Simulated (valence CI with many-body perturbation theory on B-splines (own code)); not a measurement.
Cm14+: electric-dipole lines

Method: valence CI with perturbative core correlation (CI+MBPT): four valence electrons over a frozen Dirac-Fock core [Xe] 4f14 5d10, a basis of 8 s, 8 p, 9 d, 9 f, 6 g, 3 h, 2 i functions for each j, with the one-electron correlation potential Σ1 (screened to all orders), the two-electron term Σ2, the three-electron term Σ3, Breit, model QED; selected single and double excitations, second order for the rest, scaled by the run's own slope (own B-spline code, finite nucleus).

No measured levels were compared; by estimate terms of the open shell hold to a few per cent of their energy, and close levels can change places; configurations with another count of f electrons can be misplaced by thousands of cm⁻¹. Core correlation moves these levels by up to 30000 cm⁻¹, and in measured spectra 5 to 20 % of such shifts remained as error; rates that hang on mixing are uncertain with them.

Lines 151 to 200 of 232 in falling wavelength, among levels below 360540 cm⁻¹, chosen from the strongest by gf and those to the six lowest levels. Wavelengths and rates use the calculated energies, so an error of 3000 cm⁻¹ moves a line at 428.4 Å by 1.3 % and its rate by three times that or more. Electric multipoles are in the length gauge, E1 and E2 with the static RPA response of the core. Weak lines are less certain than strong ones. Lines between different terms over intervals too small for the method are left out, as are lines whose strength nearly cancels. Where a level lies close to another of its J and parity, the split of strength between their lines is uncertain. The highest levels of a list are the least certain.

Levels are named by their leading jj configuration (3d3/2^4 stands for four electrons in 3d with j = 3/2), which in mixed levels can hold well under half, so a name can repeat and another be missing. Letters in brackets count levels of one name in rising energy.

```tsv
λ vac (Å)	Upper	Lower	A (s⁻¹)	log gf	Branch %
428.4	(5f7/2 6s 6p1/2^2) J=3	(5f5/2 6s^2 6p1/2) J=2	3.28e+08	-1.20	7.8
420.9	(5f5/2^2 6s 6p1/2) J=5	(5f7/2 6s^2 6p1/2) J=4	2.94e+06	-3.07	0.3
419.8	(5f5/2^2 6s 6p1/2) J=2 [a]	(5f7/2 6s^2 6p1/2) J=3	5.81e+04	-5.12	0.0
419.5	(5f5/2 5f7/2 6s 6p1/2) J=3 [d]	(5f5/2^2 6s^2) J=4	8.18e+05	-3.82	0.0
417.8	(5f5/2 5f7/2 6s 6p1/2) J=5 [d]	(5f5/2^2 6s^2) J=4	1.67e+06	-3.32	0.1
414.2	(5f7/2^2 6s 6p1/2) J=5	(5f5/2^2 6s^2) J=4	1.73e+07	-2.31	0.9
414.1	(5f7/2 6s 6p1/2^2) J=3	(5f5/2 6s^2 6p1/2) J=3	2.10e+08	-1.42	5.0
408.2	(5f5/2 5f7/2 6s 6p1/2) J=3 [a]	(5f7/2 6s^2 6p1/2) J=4	5.30e+05	-4.03	0.1
406.0	(5f5/2^2 6s 6p1/2) J=3 [a]	(5f7/2 6s^2 6p1/2) J=4	1.56e+07	-2.57	0.9
404.4	(5f5/2^2 6s 6p1/2) J=4 [a]	(5f5/2 6s^2 6p1/2) J=3	1.82e+07	-2.40	5.0
404.3	(5f5/2 5f7/2 6s 6p1/2) J=3 [a]	(5f7/2 6s^2 6p1/2) J=3	6.05e+05	-3.98	0.1
403.5	(5f5/2 5f7/2 6s 6p1/2) J=4 [a]	(5f7/2 6s^2 6p1/2) J=4	4.70e+07	-1.99	3.9
402.4	(5f5/2 5f7/2 6s 6p1/2) J=5 [a]	(5f7/2 6s^2 6p1/2) J=4	2.76e+06	-3.13	0.3
402.1	(5f5/2^2 6s 6p1/2) J=3 [a]	(5f7/2 6s^2 6p1/2) J=3	3.33e+06	-3.25	0.2
400.2	(5f5/2^2 6s 6p1/2) J=4 [b]	(5f7/2 6s^2 6p1/2) J=4	1.53e+05	-4.48	0.0
399.7	(5f5/2 5f7/2 6s 6p1/2) J=4 [a]	(5f7/2 6s^2 6p1/2) J=3	8.80e+05	-3.72	0.1
399.5	(5f5/2^2 6s 6p1/2) J=2 [a]	(5f5/2 6s^2 6p1/2) J=2	3.80e+07	-2.34	16.8
396.5	(5f5/2^2 6s 6p1/2) J=4 [b]	(5f7/2 6s^2 6p1/2) J=3	5.34e+07	-1.95	5.6
393.6	(5f5/2^2 6s 6p1/2) J=2 [b]	(5f7/2 6s^2 6p1/2) J=3	2.17e+07	-2.60	1.2
390.4	(5f5/2^2 6s 6p1/2) J=3 [b]	(5f7/2 6s^2 6p1/2) J=4	4.45e+07	-2.15	2.5
387.0	(5f5/2^2 6s 6p1/2) J=2 [a]	(5f5/2 6s^2 6p1/2) J=3	3.78e+07	-2.37	16.7
386.9	(5f5/2^2 6s 6p1/2) J=3 [b]	(5f7/2 6s^2 6p1/2) J=3	1.81e+07	-2.55	1.0
385.5	(5f5/2 5f7/2 6s 6p1/2) J=3 [a]	(5f5/2 6s^2 6p1/2) J=2	7.52e+06	-2.93	1.2
383.5	(5f5/2^2 6s 6p1/2) J=3 [a]	(5f5/2 6s^2 6p1/2) J=2	2.98e+07	-2.34	1.7
380.7	(5f5/2 5f7/2 6s 6p1/2) J=2 [a]	(5f7/2 6s^2 6p1/2) J=3	3.74e+07	-2.39	8.3
379.8	(5f5/2 5f7/2 6s 6p1/2) J=5 [b]	(5f7/2 6s^2 6p1/2) J=4	1.13e+08	-1.57	6.0
379.4	(5f5/2 5f7/2 6s 6p1/2) J=4 [b]	(5f7/2 6s^2 6p1/2) J=4	4.68e+07	-2.04	4.1
377.5	(5f5/2^2 6s 6p1/2) J=1 [a]	(5f5/2 6s^2 6p1/2) J=2	2.46e+08	-1.80	11.5
376.1	(5f5/2 5f7/2 6s 6p1/2) J=4 [b]	(5f7/2 6s^2 6p1/2) J=3	8.58e+06	-2.79	0.7
375.8	(5f5/2^2 6s 6p1/2) J=2 [b]	(5f5/2 6s^2 6p1/2) J=2	3.76e+07	-2.40	2.2
374.1	(5f5/2 5f7/2 6s 6p1/2) J=4 [c]	(5f7/2 6s^2 6p1/2) J=4	4.84e+07	-2.04	3.0
373.9	(5f5/2 5f7/2 6s 6p1/2) J=3 [a]	(5f5/2 6s^2 6p1/2) J=3	8.62e+07	-1.90	14.2
372.0	(5f5/2^2 6s 6p1/2) J=3 [a]	(5f5/2 6s^2 6p1/2) J=3	1.47e+08	-1.67	8.2
371.7	(5f5/2 5f7/2 6s 6p1/2) J=3 [b]	(5f7/2 6s^2 6p1/2) J=4	4.81e+06	-3.16	0.2
370.9	(5f5/2 5f7/2 6s 6p1/2) J=4 [c]	(5f7/2 6s^2 6p1/2) J=3	5.54e+06	-2.99	0.3
370.0	(5f5/2 5f7/2 6s 6p1/2) J=4 [a]	(5f5/2 6s^2 6p1/2) J=3	4.76e+07	-2.06	3.9
369.6	(5f5/2^2 6s 6p1/2) J=3 [b]	(5f5/2 6s^2 6p1/2) J=2	8.10e+04	-4.94	0.0
368.5	(5f5/2 5f7/2 6s 6p1/2) J=3 [b]	(5f7/2 6s^2 6p1/2) J=3	8.67e+06	-2.91	0.4
367.2	(5f5/2^2 6s 6p1/2) J=4 [b]	(5f5/2 6s^2 6p1/2) J=3	1.64e+07	-2.52	1.7
367.2	(5f5/2 5f7/2 6s 6p1/2) J=4 [d]	(5f7/2 6s^2 6p1/2) J=4	5.59e+05	-3.99	0.0
365.7	(5f7/2^2 6s 6p1/2) J=4	(5f7/2 6s^2 6p1/2) J=4	7.52e+04	-4.87	0.0
364.9	(5f5/2 5f7/2 6s 6p1/2) J=3 [c]	(5f7/2 6s^2 6p1/2) J=4	2.91e+06	-3.39	0.1
364.7	(5f5/2^2 6s 6p1/2) J=2 [b]	(5f5/2 6s^2 6p1/2) J=3	2.09e+06	-3.68	0.1
364.0	(5f5/2 5f7/2 6s 6p1/2) J=4 [d]	(5f7/2 6s^2 6p1/2) J=3	1.91e+07	-2.47	0.8
364.0	(5f5/2 5f7/2 6s 6p1/2) J=2 [a]	(5f5/2 6s^2 6p1/2) J=2	2.14e+04	-5.67	0.0
363.1	(5f5/2 5f7/2 6s 6p1/2) J=2 [b]	(5f7/2 6s^2 6p1/2) J=3	3.34e+07	-2.48	2.3
362.6	(5f7/2^2 6s 6p1/2) J=4	(5f7/2 6s^2 6p1/2) J=3	1.91e+04	-5.47	0.0
361.8	(5f5/2 5f7/2 6s 6p1/2) J=3 [c]	(5f7/2 6s^2 6p1/2) J=3	3.15e+08	-1.36	15.4
358.9	(5f5/2^2 6s 6p1/2) J=3 [b]	(5f5/2 6s^2 6p1/2) J=3	3.74e+07	-2.30	2.1
358.2	(5f5/2 5f7/2 6s 6p1/2) J=2 [c]	(5f7/2 6s^2 6p1/2) J=3	8.17e+07	-2.10	5.7
```

Task: How does gf follow from A for the line at 408.2 Å?

Result: gf = 1.4992 × (2J+1)_upper × A / σ², with σ = 244986 cm⁻¹ and 2J+1 = 7: gf = 9.26e-05.

Time and hardware: the calculation behind this took 7.3 min of wall time on one thread of Intel Xeon at 2.3 GHz. The host was shared with other jobs.
